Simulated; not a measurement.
A set of 12 reactions (substitution), with CCSD(T)/CBS values in kJ/mol:

```
                                                         reaction     ΔE
                   `[GeH3][O]C[TeH]` + NH₃ → `NC[O][GeH3]` + H₂Te    9.7
                     `OC(O)N[SiH3]` + HBr → `OC(O)Br` + `N[SiH3]`   14.5
                         `FCC(F)(F)F` + HBr → `FC(F)(F)CBr` + H–F  -37.5
                      `CCc1ccccc1` + `CCS` → `CCSCc1ccccc1` + CH₄   -8.9
                                `C#CCNCO` + NH₃ → `NCNCO` + `C#C`   33.0
             `C[S][Sn][S]C` + `CCNC` → `CCN(C)C` + `C[S][Sn][SH]`  -16.1
`O[SiH2]C[Si](O)(Cl)Cl` + H₂Te → `O[SiH2]C[TeH]` + `O[SiH](Cl)Cl`   53.0
                 `OC[SiH2][TeH]` + CH₃SH → `CSCO` + `[SiH3][TeH]`    5.3
          `CC(C)CCC(C)C` + `CC(C)CCS` → `CC(C)CCSCCC(C)C` + `CCC`    8.1
         `N#Cc1cccs1` + `[SH][GeH3]` → `N#C[S][GeH3]` + `c1ccsc1`   23.7
 `[NH2][AlH][CH]([SiH3])Cl` + HI → `[SiH3]C(Cl)I` + `[NH2][AlH2]`   57.6
                             `BC(C)F` + H₂Se → `BC(C)[SeH]` + H–F  -47.1
```

Gas-phase electronic energies from the program, PBE0-D4/def2-TZVP geometries. CCSD(T)/CBS adds triple-zeta CCSD(T) − MP2 to the extrapolated MP2 energy (def2 sets, frozen cores). This one scheme is used for every species. Functionals use def2-TZVPP. B3LYP here is the variant with VWN-RPA as its local correlation; programs differ in this. def2 core potentials past Kr. For Br, Ge, I, Se, Sn, Te outer-core shells are correlated without core-valence functions, which leaves a few kJ/mol of doubt a bond. Scalar relativity is left out up to krypton. Each species was taken in one conformer, which may not be the lowest.

(1) Give the mean, mean absolute and largest difference (level minus CCSD(T)/CBS, kJ/mol) for: PBE-D4, r2SCAN-D4, B3LYP-D4, ωB97X-V, ωB97M-V, B2PLYP, r2SCAN, HF/def2-TZVPP, MP2/def2-TZVPP, CCSD/def2-TZVPP, CCSD(T)/def2-TZVPP, MP2/def2-QZVPP, HF/CBS(def2), MP2/CBS(def2). (An estimate is asked.)

The largest T1 diagnostic in the set is 0.016, for `C[S][Sn][SH]` (customary mark 0.02).

CCSD(T)/CBS is a level of theory with its own doubt, and the functionals carry their triple-zeta basis error, so these figures describe this set and don't rank the functionals.

Answers

(1) Computed: 
```
             level  mean  mean absolute  largest
            PBE-D4   1.0            5.3     12.3
         r2SCAN-D4   3.0            6.7     18.3
          B3LYP-D4   2.6            5.8     18.0
           ωB97X-V   2.9            6.7     20.5
           ωB97M-V   2.9            5.5     16.4
            B2PLYP   2.2            4.7     16.1
            r2SCAN   3.2            6.5     19.9
     HF/def2-TZVPP   7.5           12.7     36.5
    MP2/def2-TZVPP  -1.9            3.5    -11.9
   CCSD/def2-TZVPP   2.9            5.8    -11.9
CCSD(T)/def2-TZVPP   1.4            3.6     -8.5
    MP2/def2-QZVPP  -2.7            4.5    -14.1
      HF/CBS(def2)   7.5           12.3     36.3
     MP2/CBS(def2)  -3.4            5.6    -15.7
```

Wall times of runs on species here (2 to 33 atoms): PBE-D4/def2-TZVPP single point (44 runs), 0.2 to 9.5 s each on 2 to 11 threads, plus one NVIDIA H100 GPU for 7 of the runs; B3LYP-D4/def2-TZVPP single point (44 runs), 0.25 to 15 s each on 2 to 11 threads, plus one NVIDIA H100 GPU for 7 of the runs; B97M-V/def2-TZVPP single point (32 runs), 0.45 to 20 s each on 2 to 6 threads, plus one NVIDIA H100 GPU for 5 of the runs; CCSD(T)/def2-QZVPP single point (13 runs), 0.75 s to 1.9 min each on 2 to 4 threads, plus one NVIDIA H100 GPU for 2 of the runs; PBE0-D4/def2-TZVP relaxation (44 runs), 0.76 to 77 s each on 2 to 11 threads, plus one NVIDIA H100 GPU for 9 of the runs; PBE0-D4/def2-TZVP vibrational analysis (27 runs), 1.2 s to 3.9 min each on 2 to 4 threads, plus one NVIDIA H100 GPU for 2 of the runs. They ran on various AMD EPYC, Arm Neoverse and Intel Xeon processors (where recorded). Some hosts and some GPUs were shared with other jobs. The program was a development build.
